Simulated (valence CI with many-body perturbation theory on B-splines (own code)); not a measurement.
**Valence orbitals of Rf³²⁺**

Computed by valence CI with perturbative core correlation (CI+MBPT): four valence electrons over a frozen Dirac-Fock core [Xe] 4f14, radial functions for each j: 9 s, 9 p, 10 d, 8 f, 5 g, 3 h, 1 i, with the one-electron correlation potential Σ1, the two-electron term Σ2, the three-electron term Σ3, Breit, model QED; selected CI, second order for the rest (own B-spline code, finite nucleus).

No measured spectrum was set against this ion. As an estimate, large intervals hold to a few tenths of a per cent, small ones and those within an open d or f shell to about a per cent. The list stops below the first excitations out of the core. Only levels of the ground parity were solved; by the run's estimate the other parity begins above the list, which can be wrong where configurations are misplaced.

These are the spectroscopic orbitals of the CI (the correlating ones are not listed), shaped by the core and the other valence electrons. h is the expectation value of the core's Dirac-Fock operator, without the valence repulsion; Σ1 is computed up to l = 3 at one energy for each symmetry, that of its lowest orbital but kept below the first core excitation, so for empty shells it is not the orbital's own correlation shift; Breit and QED include the response of the core.

| Orbital | h (hartree) | Σ1 (cm⁻¹) | Breit (cm⁻¹) | QED (cm⁻¹) | ⟨r⟩ (bohr) |
| --- | --- | --- | --- | --- | --- |
| 6s1/2 | -32.881 | -15705 | 5674 | 4483 | 0.8630 |
| 7s1/2 | -21.72 | -6242 | 3024 | 2398 | 1.305 |
| 8s1/2 | -15.461 | -3290 | 1772 | 1431 | 1.838 |
| 6p1/2 | -31.191 | -15230 | 8542 | 664 | 0.8874 |
| 7p1/2 | -20.791 | -6390 | 4670 | 368 | 1.340 |
| 8p1/2 | -14.893 | -3433 | 2737 | 224 | 1.885 |
| 6p3/2 | -28.714 | -10662 | 3670 | 782 | 0.9700 |
| 7p3/2 | -19.443 | -4895 | 2092 | 449 | 1.436 |
| 8p3/2 | -14.073 | -2740 | 1516 | 277 | 1.998 |
| 5d3/2 | -42.318 | -20765 | 6976 | -825 | 0.5934 |
| 6d3/2 | -26.087 | -9895 | 3176 | -277 | 1.011 |
| 7d3/2 | -17.954 | -4963 | 1784 | -149 | 1.506 |
| 5d5/2 | -41.345 | -18984 | 4103 | -365 | 0.6098 |
| 6d5/2 | -25.627 | -9776 | 1977 | -86.8 | 1.030 |
| 7d5/2 | -17.694 | -4940 | 1157 | -43.9 | 1.530 |
| 5f5/2 | -34.663 | -36216 | 1416 | -742 | 0.6440 |
| 6f5/2 | -22.477 | -10665 | 829 | -302 | 1.100 |
| 5f7/2 | -34.416 | -31222 | 114 | -558 | 0.6507 |
| 6f7/2 | -22.348 | -10148 | 201 | -219 | 1.107 |
| 5g7/2 | -28.144 |  | -509 | -376 | 0.6836 |
| 5g9/2 | -28.114 |  | -1014 | -332 | 0.6857 |

Among the shells of the start configuration 5d4, Σ1 is largest in size for 5d3/2, where it is 0.22 % of h.

Lowest root of each symmetry, sizes in configuration state functions:

```csv
J,Parity,Roots,Reference,Variational,Second order,Change by selected CI (cm⁻¹),Change by second order (cm⁻¹)
0,even,5,34,8502,74412,-4762,-3
1,even,4,69,17148,165184,-3702,-9
2,even,8,117,26026,310975,-4410,-16
3,even,6,121,24831,312460,-4572,-25
4,even,7,129,25401,334797,-4512,-26
5,even,2,103,21167,289979,-3916,-20
6,even,2,84,18053,219887,-4206,-16
```

Cost: the run behind this took 2.6 min of wall time on one thread of AMD EPYC 7R43 (Zen 3). The host was shared with other jobs, which can slow a run.
